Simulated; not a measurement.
The neodymium ion Nd2+, 58 electrons, occupied as [Kr] 4d10 4f4 5s1.75 5p6 6s0.25 (fractional occupations, a model configuration). All-electron calculation, Dirac Kohn-Sham, PBEsol, spin-unpolarised, spherical densities, point nucleus; open shells fill j = l - 1/2 first. Program: a radial shooting solver on a logarithmic mesh with Libxc functionals.

Unscreened Slater integrals over Kohn-Sham orbitals (cm^-1). Large and small components are both included. Empty in this configuration: 4f7/2.

integral          value
F0(6s1/2,6s1/2)   54085
F0(6s1/2,4f5/2)   69669
G3(6s1/2,4f5/2)  3689.2
F0(6s1/2,5p3/2)   66189
G1(6s1/2,5p3/2)  6140.6
F0(6s1/2,5p1/2)   66633
G1(6s1/2,5p1/2)  5369.7
F0(6s1/2,4f7/2)   69589
G3(6s1/2,4f7/2)  3775.6
F0(4f5/2,4f5/2)  194650
F2(4f5/2,4f5/2)   88872
F4(4f5/2,4f5/2)   55061
F0(4f5/2,5p3/2)  133560
F2(4f5/2,5p3/2)   49192
G2(4f5/2,5p3/2)   29196
G4(4f5/2,5p3/2)   21824
F0(4f5/2,5p1/2)  138860
G2(4f5/2,5p1/2)   32539
F0(4f5/2,4f7/2)  193390
F2(4f5/2,4f7/2)   88215
F4(4f5/2,4f7/2)   54638
G2(4f5/2,4f7/2)   88078
G4(4f5/2,4f7/2)   54558
G6(4f5/2,4f7/2)   39054
F0(5p3/2,5p3/2)  114220
F2(5p3/2,5p3/2)   61619
F0(5p3/2,5p1/2)  117010
G2(5p3/2,5p1/2)   62635
F0(5p3/2,4f7/2)  133140
F2(5p3/2,4f7/2)   49409
G2(5p3/2,4f7/2)   29658
G4(5p3/2,4f7/2)   22112
F0(5p1/2,5p1/2)  120080
F0(5p1/2,4f7/2)  138390
G4(5p1/2,4f7/2)   24409
F0(4f7/2,4f7/2)  192140
F2(4f7/2,4f7/2)   87576
F4(4f7/2,4f7/2)   54229
F6(4f7/2,4f7/2)   38814

The calculation behind this took 0.18 s of wall time on one thread (processor not recorded).
